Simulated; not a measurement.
Values are calculated unless marked as measured or tabulated.
Rn2+, configuration [Hg] 6p4.

Level of theory: scalar-relativistic Kohn-Sham, PBE, spin-polarised, spherical densities, finite nucleus; open shells are filled with parallel spins first (spin-orbit coupling, left out, can overturn this in heavy ions); Fermi nuclear charge, rms radius 5.6915 fm; hard spherical wall at 4 bohr (a radial shooting solver on a logarithmic mesh with Libxc functionals).

Energy parts (hartree):
| part | energy |
|---|---|
| total | -23546.0122 |
| kinetic | 26982.2010 |
| electron-nucleus | -59008.1164 |
| Hartree | 8898.9092 |
| exchange-correlation | -419.0060 |

Orbitals (lengths in bohr, moments of r in powers of bohr; r(max) is where P^2 peaks):
orbital  occ.  eigenvalue (hartree)      <r^2>       <r^4>    r(max)
1s up       1             -3622.334  0.0003153   2.784e-07  0.009128
1s down     1             -3622.332  0.0003153   2.784e-07  0.009128
2s up       1             -660.1941   0.004753  0.00003936   0.05343
2s down     1             -660.1932   0.004753  0.00003936   0.05343
2p up       3             -560.1612   0.004119  0.00003376   0.04490
2p down     3             -560.1597   0.004119  0.00003376   0.04490
3s up       1             -162.3883    0.03048    0.001400    0.1508
3s down     1             -162.3870    0.03048    0.001400    0.1508
3p up       3             -134.0864    0.03196    0.001599    0.1519
3p down     3             -134.0850    0.03196    0.001599    0.1519
3d up       5             -106.9039    0.02651    0.001228    0.1239
3d down     5             -106.9026    0.02651    0.001228    0.1239
4s up       1             -39.18404     0.1435     0.02956    0.3375
4s down     1             -39.18192     0.1435     0.02956    0.3375
4p up       3             -29.91310     0.1654     0.04011    0.3577
4p down     3             -29.91085     0.1654     0.04010    0.3577
4d up       5             -19.70752     0.1832     0.05227    0.3622
4d down     5             -19.70500     0.1832     0.05225    0.3622
4f up       7              -8.58470     0.1963     0.07194    0.3208
4f down     7              -8.58191     0.1962     0.07190    0.3208
5s up       1              -8.02626     0.6616      0.6212    0.7199
5s down     1              -8.02028     0.6616      0.6207    0.7199
5p up       3              -5.32084     0.8530       1.060    0.8007
5p down     3              -5.31508     0.8518       1.055    0.8009
5d up       5              -2.32863      1.330       2.805    0.9353
5d down     5              -2.31697      1.315       2.727    0.9348
5f up       0              -0.04117      4.290       26.28     1.799
5f down     0               0.00892      4.221       25.72     1.725
6s up       1              -1.42551      3.533       17.09     1.641
6s down     1              -1.37213      3.498       16.82     1.627
6p up       3              -0.83153      4.679       28.50     1.964
6p down     1              -0.76962      4.677       28.57     1.954
6d up       0              -0.11060      6.128       46.46     2.455
6d down     0              -0.05245      6.177       47.09     2.467
7s up       0               0.21247      6.896       61.20     2.910
7s down     0               0.25083      6.941       61.77     2.915

The highest occupied level is 6p down at -20.942 eV. The pressure on the wall is 64.3 GPa. Spin moment in Bohr magnetons: 2. The spin density at the nucleus is -16.32 e/bohr^3 (1s -1.46, 2s 0.48, 3s 0.52, 4s 0.28, 5s 1.32, 6s -17.46).

Cost: the calculation behind this took 0.31 s of wall time on one thread (processor not recorded).
